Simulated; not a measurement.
The gradient vanishes at this geometry of ZnH2 (point group D∞h).

```xyz
3

Zn     0.0000     0.0000     0.0000
H      0.5044    -1.4594     0.0397
H     -0.5044     1.4593    -0.0398
```
Charge 0, spin multiplicity 1.

**Question.** A frequency calculation with B3LYP (VWN5)-D3(BJ)/def2-TZVP, restricted follows. What does it show?

**Answer.** Minimum. Modes (cm⁻¹): 654, 654, 1889, 1890. The finite-difference Hessian keeps the D3 coordination weights fixed.
